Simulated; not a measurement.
Ni3+, configuration [Ne] 3s2 3p5.5 3d7 4f0.5 (fractional occupations, a model configuration).

Method: scalar-relativistic Kohn-Sham, LDA (Slater exchange, Perdew-Wang correlation), spin-polarised, spherical densities, point nucleus; open shells are filled with parallel spins first; computed with a radial shooting solver on a logarithmic mesh with Libxc functionals.

Energy parts (Ry):
part                       energy
total                 -3027.75736
kinetic                3068.76359
electron-nucleus      -7186.37497
Hartree                1208.55374
exchange-correlation   -118.69971

Orbitals (lengths in bohr, moments of r in powers of bohr; <r^-3> diverges for s and p1/2):
| orbital | occ. | eigenvalue (Ry) | <r^-3> | <1/r> | <r^2> |
|---|---|---|---|---|---|
| 1s up | 1 | -606.0901 | - | 28.05 | 0.003947 |
| 1s down | 1 | -606.0661 | - | 28.05 | 0.003947 |
| 2s up | 1 | -75.74004 | - | 6.056 | 0.07115 |
| 2s down | 1 | -75.57145 | - | 6.063 | 0.07097 |
| 2p up | 3 | -65.76662 | 623.0 | 5.951 | 0.05707 |
| 2p down | 3 | -65.62694 | 624.5 | 5.958 | 0.05689 |
| 3s up | 1 | -11.76885 | - | 1.943 | 0.6172 |
| 3s down | 1 | -11.44065 | - | 1.933 | 0.6230 |
| 3p up | 3 | -8.85682 | 83.21 | 1.808 | 0.6811 |
| 3p down | 2.5 | -8.53709 | 81.92 | 1.795 | 0.6913 |
| 3d up | 5 | -4.16274 | 8.365 | 1.505 | 0.9179 |
| 3d down | 2 | -3.86344 | 8.103 | 1.479 | 0.9704 |
| 4f up | 0.5 | -0.79826 | 0.02447 | 0.2446 | 24.12 |
| 4f down | 0 | -0.74967 | 0.02244 | 0.2374 | 25.81 |

The highest occupied level is 4f up at -10.861 eV. The density falls to 0.001 e/bohr^3 at r = 2.99 bohr. Spin moment in Bohr magnetons: 4.

Timing: the calculation behind this took 0.21 s of wall time on one thread (processor not recorded).
